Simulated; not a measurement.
```xyz
19

C    -1.753    1.578   -2.134
C    -1.284    1.350   -0.913
C     0.109    1.622   -0.470
Ge    1.188   -0.008   -0.561
Cl    1.624   -0.403   -2.636
Cl    3.073    0.371    0.416
C     0.415   -1.626    0.223
C    -0.126   -1.340    1.579
C     0.516   -1.568    2.718
H    -2.774    1.335   -2.398
H    -1.130    2.014   -2.908
H    -1.946    0.905   -0.172
H     0.156    1.968    0.565
H     0.609    2.354   -1.105
H    -0.358   -1.969   -0.469
H     1.216   -2.367    0.245
H    -1.113   -0.884    1.616
H     0.073   -1.315    3.673
H     1.505   -2.016    2.733
```

Charge 0, multiplicity 1.

(1) List the PBE/def2-TZVPP orbital energies in eV. (Estimate.)

Results:

(1) Computed: Occupied: -10805.68, -2738.72, -2738.72, -1338.95, -1192.39, -1192.37, -1192.33, -269.61, -269.61, -269.53, -269.53, -268.99, -268.99, -249.29, -249.29, -189.99, -189.99, -189.81, -189.81, -189.81, -189.81, -163.58, -115.09, -115.04, -114.92, -30.93, -30.89, -30.78, -30.77, -30.75, -20.66, -19.95, -19.94, -19.82, -17.46, -17.19, -14.17, -13.99, -12.89, -11.96, -11.92, -10.98, -10.84, -10.18, -9.62, -9.58, -9.27, -9.00, -8.78, -8.74, -7.80, -7.63, -7.62, -7.39, -6.62, -6.20. Lowest empty: -1.79, -1.20, -0.27, 0.10, 0.14, 0.75, 1.01, 1.28.
